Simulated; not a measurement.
Species: Cf II. Configuration: [Rn] 5f10 7s1.

All-electron calculation, non-relativistic Kohn-Sham, LDA (Slater exchange, Perdew-Wang correlation), spin-unpolarised, spherical densities, point nucleus; relativity is left out, which matters for an element this heavy. Program: a radial shooting solver on a logarithmic mesh with Libxc functionals.

Energy parts (hartree):
| part | energy |
|---|---|
| total | -29811.0233 |
| kinetic | 29803.2860 |
| electron-nucleus | -70733.1777 |
| Hartree | 11591.1056 |
| exchange-correlation | -472.2371 |

Orbitals (lengths in bohr, moments of r in powers of bohr):
orbital  occ.  eigenvalue (hartree)       <r^4>
1s          2             -4207.314   2.544e-07
2s          2             -739.2967  0.00003938
2p          6             -717.0072  0.00002430
3s          2             -190.2047    0.001242
3p          6             -179.1084    0.001069
3d         10             -158.3076   0.0006726
4s          2             -49.54351     0.02295
4p          6             -44.30169     0.02326
4d         10             -34.47599     0.02332
4f         14             -20.75407     0.02167
5s          2             -10.88662      0.3789
5p          6              -8.77140      0.4497
5d         10              -5.02484      0.7009
5f         10              -0.66859       4.331
6s          2              -1.61654       10.82
6p          6              -1.04572       19.03
7s          1              -0.29411       555.9

The highest occupied level is 7s at -8.003 eV. For comparison, the ionisation energy in NIST's Atomic Spectra Database is 12.0 eV (semi-empirical). In exact Kohn-Sham theory the highest level is minus the ionisation energy, but local and semilocal functionals leave it too shallow, through self-interaction and a potential that decays too fast; potentials with the right tail come closer. The electron density at the nucleus is 6.8e+05 e/bohr^3. Virial ratio -V/T = 2.00026. The density falls to 0.001 e/bohr^3 at r = 4.63 bohr. Summed over all electrons, <r^2> = 75.97 bohr^2, which gives a Langevin (diamagnetic) susceptibility term of -60.2 x 10^-6 cm^3/mol.

Beside tabulated values, note that spin-unpolarised runs miss the spin-polarisation part of the exchange energy of open shells.

Run time: the run behind this took 0.2 s of wall time on one thread (processor not recorded).
